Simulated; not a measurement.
Computed with an electronic-structure code on PBE0-D4/def2-TZVP structures; ΔE is electronic, products minus reactants. CCSD(T)/CBS is the MP2 limit (def2-TZVPP, def2-QZVPP) plus CCSD(T) − MP2 in def2-TZVPP, frozen cores. Functionals use def2-TZVPP. B3LYP here is the variant with VWN-RPA as its local correlation; programs differ in this. One conformer a species, not always the lowest.

Consider the ligand exchange at the Si–O bond: `O[Si](O)(F)O[SiH3]` + `N=C(O)F` → `O/C(F)=N/[SiH3]` + `O[Si](O)(O)F`.

Q: Is it downhill or uphill in electronic energy at CCSD(T)/CBS, and by how much? (Best estimate.)

A: The calculation gave: Uphill: ΔE = +55.7 kJ/mol.

Q: What do these levels give: LDA (SPW92), PBE0-D4, B3LYP-D4, PBE, r2SCAN0, MP2/CBS(def2)? (An estimate is asked.)

A: Computed: LDA (SPW92) 41.8, PBE0-D4 49.7, B3LYP-D4 55.7, PBE 44.0, r2SCAN0 52.9, MP2/CBS(def2) 52.5 kJ/mol.

Q: What do rigid-rotor, harmonic-oscillator terms from PBE0-D4/def2-TZVP frequencies (298.15 K, 1 bar) make of the CCSD(T)/CBS value? (Best estimate.)

A: the program gave: ΔZPE = -2.9 kJ/mol, ΔH = +53.3 kJ/mol, ΔS = -17 J/(mol·K), ΔG = +58.4 kJ/mol. Modes under 50 cm⁻¹ make the entropy rough.

Largest T1 diagnostic among the species: 0.013.

In def2-TZVPP, CCSD(T) changes the Hartree–Fock value by −10.5 kJ/mol (the triples alone add −2.4 kJ/mol) and MP2 changes it by −13.7 kJ/mol. From PBE to PBE0 (25 % exact exchange), in def2-TZVPP and without D4, ΔE moves by +4.3 kJ/mol. Leaving LDA and LC-ωPBE aside and taking each functional with its dispersion term where it has one, the values, not all of them listed here, spread over 16.4 kJ/mol, from revPBE-D4 to BHLYP-D4.

Wall-clock times of runs on species here (6 to 11 atoms): revPBE-D4/def2-TZVPP single point (4 runs), 1.9 to 2.6 s each; PBE0-D4/def2-TZVPP single point (4 runs), 1.2 to 4.7 s each; MP2/def2-QZVPP single point (4 runs), 6.5 to 43 s each; PBE0-D4/def2-TZVP vibrational analysis (4 runs), 36 s to 3.5 min each. They ran on 2 to 4 threads of various AMD EPYC and Arm Neoverse processors (where recorded). Some hosts were shared with other jobs. The program was a development build.
